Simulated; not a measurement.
`[CH3][Al]([AlH2])[SiH3]` + HCl → `[CH3][Al]([SiH3])[Cl]` + `[AlH3]`  (cleavage of the Al–Al bond)

Gas-phase electronic energies from the program, PBE0-D4/def2-TZVP geometries. CCSD(T)/CBS is the MP2 limit (def2-TZVPP, def2-QZVPP) plus CCSD(T) − MP2 in def2-TZVPP, frozen cores. This one scheme is used for every species. Functionals use def2-TZVPP.

| level | ΔE (kJ/mol) |
| --- | --- |
| PBE-D4 | -151.5 |
| B2PLYP | -176.0 |
| CCSD/def2-TZVPP | -167.5 |
| MP2/def2-QZVPP | -182.6 |

Question: What does CCSD(T)/CBS give? (An estimate is asked.)

Answer: the program gave: -170.1 kJ/mol. The listed levels differ from it by 18.6, -5.9, 2.6, -12.5 kJ/mol.

Largest T1 diagnostic among the species: 0.012.

From PBE to PBE0 (25 % exact exchange), in def2-TZVPP and without D4, ΔE moves by −6.8 kJ/mol. In def2-TZVPP, CCSD(T) changes the Hartree–Fock value by +22.2 kJ/mol (the triples alone add +1.8 kJ/mol) and MP2 changes it by +8.0 kJ/mol.

CCSD(T)/CBS has its own doubt, a few kJ/mol and more with outer-core shells, so smaller differences from it don't rank the levels.

Wall times of runs on species here (2 to 12 atoms): PBE-D4/def2-TZVPP single point (4 runs), 0.25 to 2.8 s each; CCSD(T)/def2-TZVPP single point (4 runs), 0.25 to 95 s each. They ran on 2 to 4 threads of Arm Neoverse V1 (where recorded). Some hosts were shared, so the times are rough. The program was a development build.
